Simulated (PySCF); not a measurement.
A series of related molecules.

All values: PBE0/pcSseg-1 (PySCF) at GFN2-xTB geometries, gas phase, one conformer each.

Task: Rank by the highest IAO charge on any atom, highest value first.
A. `O=C[C@@]1([SiH3])C[C@H]1N[SiH3]`
B. `CC(C)O[C@@H]1C[C@]1([SiH3])C=O`
C. `[SiH3][C@]1(C=O)[C@@H](C1)C(=C)C`
D. `O=C[C@@]1([SiH3])C[C@H]1S(=O)(=O)O`

Result: D (+2.184 e), A (+0.752 e), B (+0.614 e), C (+0.586 e).

Task: Rank by the lowest IAO charge on any atom, highest value first.
A. `O=C[C@@]1([SiH3])C[C@H]1N[SiH3]`
B. `O=CC1([SiH3])CC1`
C. `CCO[C@@H]1C[C@]1([SiH3])C=O`
D. `O=C[C@@]1([SiH3])C[C@H]1CO`
E. `C=C(C)[C@@H]1C[C@@]1([SiH3])C=O`
F. `O=C[C@@]1([SiH3])C[C@H]1S(=O)(=O)O`

Result: B (-0.402 e), E (-0.421 e), C (-0.439 e), D (-0.543 e), A (-0.652 e), F (-0.864 e).

Task: Rank by dipole moment, lowest first.
A. `[O:1]=[CH:2][C@@:3]1([SiH3:4])[CH2:5][C@H:6]1[CH2:7][OH:8]` with O1–C2–C3–Si4 5°, C5–C6–C7–O8 -99°, C6–C7–O8–H 58°
B. `[O:1]=[CH:2][C@@:3]1([SiH3:4])[CH2:5][C@H:6]1[S:7](=[O:8])(=[O:9])[OH:10]` with O1–C2–C3–Si4 64°, C5–C6–S7–O8 29°, C6–S7–O10–H -73°
C. `[CH:1]#[C:2][C@@H:3]1[CH2:4][C@:5]1([SiH3:6])[CH:7]=[O:8]` with C4–C5–C7–O8 147°
D. `[O:1]=[CH:2][C@@:3]1([SiH3:4])[CH2:5][C@H:6]1[C:7]([Cl:8])([Cl:9])[Cl:10]` with O1–C2–C3–Si4 48°
E. `[CH2:1]=[C:2]([CH3:3])[C@@H:4]1[CH2:5][C@@:6]1([SiH3:7])[CH:8]=[O:9]` with C1–C2–C4–C5 -26°, C5–C6–C8–O9 31°
F. `[CH3:1][CH2:2][O:3][C@@H:4]1[CH2:5][C@:6]1([SiH3:7])[CH:8]=[O:9]` with C1–C2–O3–C4 71°, C2–O3–C4–C5 -100°, C5–C6–C8–O9 150°

Result: E (2.51 D), C (2.74 D), A (3.12 D), D (3.45 D), F (4.39 D), B (5.46 D).

All values together:

```json
{"SMILES": "O=CC1([SiH3])CC1", "change": "parent", "formula": "C4H8OSi", "μ (D)": "3.13", "HOMO (eV)": "-7.57", "LUMO (eV)": "-0.70", "lowest IAO charge (e)": "-0.402 (O)", "highest IAO charge (e)": "+0.612 (Si)", "lowest Hirshfeld charge (e)": "-0.217 (O)", "highest Hirshfeld charge (e)": "+0.302 (Si)"}
{"SMILES": "CCO[C@@H]1C[C@]1([SiH3])C=O", "change": "H on C replaced by OC2H5", "formula": "C6H12O2Si", "μ (D)": "4.39", "HOMO (eV)": "-7.36", "LUMO (eV)": "-0.63", "lowest IAO charge (e)": "-0.439 (C)", "highest IAO charge (e)": "+0.614 (Si)", "lowest Hirshfeld charge (e)": "-0.215 (O)", "highest Hirshfeld charge (e)": "+0.300 (Si)"}
{"SMILES": "CC(C)O[C@@H]1C[C@]1([SiH3])C=O", "change": "H on C replaced by OiPr", "formula": "C7H14O2Si", "μ (D)": "4.35", "HOMO (eV)": "-7.33", "LUMO (eV)": "-0.62", "lowest IAO charge (e)": "-0.437 (C)", "highest IAO charge (e)": "+0.614 (Si)", "lowest Hirshfeld charge (e)": "-0.215 (O)", "highest Hirshfeld charge (e)": "+0.300 (Si)"}
{"SMILES": "CC#C[C@@H]1C[C@]1([SiH3])C=O", "change": "H on C replaced by propynyl", "formula": "C7H10OSi", "μ (D)": "3.14", "HOMO (eV)": "-7.16", "LUMO (eV)": "-0.78", "lowest IAO charge (e)": "-0.436 (C)", "highest IAO charge (e)": "+0.613 (Si)", "lowest Hirshfeld charge (e)": "-0.215 (O)", "highest Hirshfeld charge (e)": "+0.303 (Si)"}
{"SMILES": "O=C[C@@]1([SiH3])C[C@H]1S(=O)(=O)O", "change": "H on C replaced by SO3H", "formula": "C4H8O4SSi", "μ (D)": "5.46", "HOMO (eV)": "-8.17", "LUMO (eV)": "-1.50", "lowest IAO charge (e)": "-0.864 (O)", "highest IAO charge (e)": "+2.184 (S)", "lowest Hirshfeld charge (e)": "-0.298 (O)", "highest Hirshfeld charge (e)": "+0.559 (S)"}
{"SMILES": "O=C[C@@]1([SiH3])C[C@H]1CO", "change": "H on C replaced by CH2OH", "formula": "C5H10O2Si", "μ (D)": "3.12", "HOMO (eV)": "-7.64", "LUMO (eV)": "-0.90", "lowest IAO charge (e)": "-0.543 (O)", "highest IAO charge (e)": "+0.613 (Si)", "lowest Hirshfeld charge (e)": "-0.228 (O)", "highest Hirshfeld charge (e)": "+0.301 (Si)"}
{"SMILES": "C=C(C)[C@@H]1C[C@@]1([SiH3])C=O", "change": "H on C replaced by isopropenyl", "formula": "C7H12OSi", "μ (D)": "2.51", "HOMO (eV)": "-7.26", "LUMO (eV)": "-0.98", "lowest IAO charge (e)": "-0.421 (C)", "highest IAO charge (e)": "+0.586 (Si)", "lowest Hirshfeld charge (e)": "-0.225 (O)", "highest Hirshfeld charge (e)": "+0.304 (Si)"}
{"SMILES": "O=C[C@@]1([SiH3])C[C@H]1C(Cl)(Cl)Cl", "change": "H on C replaced by CCl3", "formula": "C5H7Cl3OSi", "μ (D)": "3.45", "HOMO (eV)": "-7.60", "LUMO (eV)": "-1.15", "lowest IAO charge (e)": "-0.390 (O)", "highest IAO charge (e)": "+0.627 (Si)", "lowest Hirshfeld charge (e)": "-0.222 (O)", "highest Hirshfeld charge (e)": "+0.325 (Si)"}
{"SMILES": "CCC[C@@H]1C[C@@]1([SiH3])C=O", "change": "H on C replaced by nPr", "formula": "C7H14OSi", "μ (D)": "3.36", "HOMO (eV)": "-7.50", "LUMO (eV)": "-0.67", "lowest IAO charge (e)": "-0.419 (C)", "highest IAO charge (e)": "+0.598 (Si)", "lowest Hirshfeld charge (e)": "-0.216 (O)", "highest Hirshfeld charge (e)": "+0.296 (Si)"}
{"SMILES": "O=C[C@@]1([SiH3])C[C@H]1N[SiH3]", "change": "H on C replaced by NHSiH3", "formula": "C4H11NOSi2", "μ (D)": "2.99", "HOMO (eV)": "-6.76", "LUMO (eV)": "-0.86", "lowest IAO charge (e)": "-0.652 (N)", "highest IAO charge (e)": "+0.752 (Si)", "lowest Hirshfeld charge (e)": "-0.234 (N)", "highest Hirshfeld charge (e)": "+0.357 (Si)"}
{"SMILES": "COC[C@@H]1C[C@]1([SiH3])C=O", "change": "H on C replaced by CH2OCH3", "formula": "C6H12O2Si", "μ (D)": "3.37", "HOMO (eV)": "-7.49", "LUMO (eV)": "-0.86", "lowest IAO charge (e)": "-0.400 (O)", "highest IAO charge (e)": "+0.613 (Si)", "lowest Hirshfeld charge (e)": "-0.213 (O)", "highest Hirshfeld charge (e)": "+0.301 (Si)"}
{"SMILES": "C#C[C@@H]1C[C@]1([SiH3])C=O", "change": "H on C replaced by ethynyl", "formula": "C6H8OSi", "μ (D)": "2.74", "HOMO (eV)": "-7.52", "LUMO (eV)": "-0.93", "lowest IAO charge (e)": "-0.395 (O)", "highest IAO charge (e)": "+0.614 (Si)", "lowest Hirshfeld charge (e)": "-0.211 (O)", "highest Hirshfeld charge (e)": "+0.305 (Si)"}
```

Conformers: `[O:1]=[CH:2][C:3]1([SiH3:4])[CH2:5][CH2:6]1` with O1–C2–C3–Si4 0°; `[CH3:1][CH2:2][O:3][C@@H:4]1[CH2:5][C@:6]1([SiH3:7])[CH:8]=[O:9]` with C1–C2–O3–C4 71°, C2–O3–C4–C5 -100°, C5–C6–C8–O9 150°; `[CH3:1][CH:2]([CH3:3])[O:4][C@@H:5]1[CH2:6][C@:7]1([SiH3:8])[CH:9]=[O:10]` with C1–C2–O4–C5 72°, C2–O4–C5–C6 -102°, C6–C7–C9–O10 150°; `[CH3:1][C:2]#[C:3][C@@H:4]1[CH2:5][C@:6]1([SiH3:7])[CH:8]=[O:9]` with C5–C6–C8–O9 149°; `[O:1]=[CH:2][C@@:3]1([SiH3:4])[CH2:5][C@H:6]1[S:7](=[O:8])(=[O:9])[OH:10]` with O1–C2–C3–Si4 64°, C5–C6–S7–O8 29°, C6–S7–O10–H -73°; `[O:1]=[CH:2][C@@:3]1([SiH3:4])[CH2:5][C@H:6]1[CH2:7][OH:8]` with O1–C2–C3–Si4 5°, C5–C6–C7–O8 -99°, C6–C7–O8–H 58°; `[CH2:1]=[C:2]([CH3:3])[C@@H:4]1[CH2:5][C@@:6]1([SiH3:7])[CH:8]=[O:9]` with C1–C2–C4–C5 -26°, C5–C6–C8–O9 31°; `[O:1]=[CH:2][C@@:3]1([SiH3:4])[CH2:5][C@H:6]1[C:7]([Cl:8])([Cl:9])[Cl:10]` with O1–C2–C3–Si4 48°; `[CH3:1][CH2:2][CH2:3][C@@H:4]1[CH2:5][C@@:6]1([SiH3:7])[CH:8]=[O:9]` with C1–C2–C3–C4 62°, C2–C3–C4–C5 145°, C5–C6–C8–O9 -146°; `[O:1]=[CH:2][C@@:3]1([SiH3:4])[CH2:5][C@H:6]1[NH:7][SiH3:8]` with O1–C2–C3–Si4 7°, C5–C6–N7–Si8 167°; `[CH3:1][O:2][CH2:3][C@@H:4]1[CH2:5][C@:6]1([SiH3:7])[CH:8]=[O:9]` with C1–O2–C3–C4 71°, O2–C3–C4–C5 -105°, C5–C6–C8–O9 152°; `[CH:1]#[C:2][C@@H:3]1[CH2:4][C@:5]1([SiH3:6])[CH:7]=[O:8]` with C4–C5–C7–O8 147°.

Task: Give the shifts from the parent, `O=CC1([SiH3])CC1`.

Result: 
```
                             SMILES  change in μ (D)  change in HOMO (eV)  change in LUMO (eV)
        CCO[C@@H]1C[C@]1([SiH3])C=O            +1.26                +0.21                +0.07
     CC(C)O[C@@H]1C[C@]1([SiH3])C=O            +1.22                +0.24                +0.08
       CC#C[C@@H]1C[C@]1([SiH3])C=O            +0.01                +0.41                -0.08
 O=C[C@@]1([SiH3])C[C@H]1S(=O)(=O)O            +2.33                -0.60                -0.80
         O=C[C@@]1([SiH3])C[C@H]1CO            -0.01                -0.07                -0.20
    C=C(C)[C@@H]1C[C@@]1([SiH3])C=O            -0.62                +0.31                -0.28
O=C[C@@]1([SiH3])C[C@H]1C(Cl)(Cl)Cl            +0.32                -0.03                -0.45
       CCC[C@@H]1C[C@@]1([SiH3])C=O            +0.23                +0.07                +0.03
    O=C[C@@]1([SiH3])C[C@H]1N[SiH3]            -0.14                +0.81                -0.16
        COC[C@@H]1C[C@]1([SiH3])C=O            +0.24                +0.08                -0.16
        C#C[C@@H]1C[C@]1([SiH3])C=O            -0.39                +0.05                -0.23
```

Run times: 12 timed runs behind this (PBE0/pcSseg-1 NMR shielding; inputs of 14 to 24 atoms) needed 18 s to 1.7 min of wall time each (median 49 s), on one thread of Arm Neoverse N1 or Arm Neoverse V2. The hosts were shared, so the times are rough.
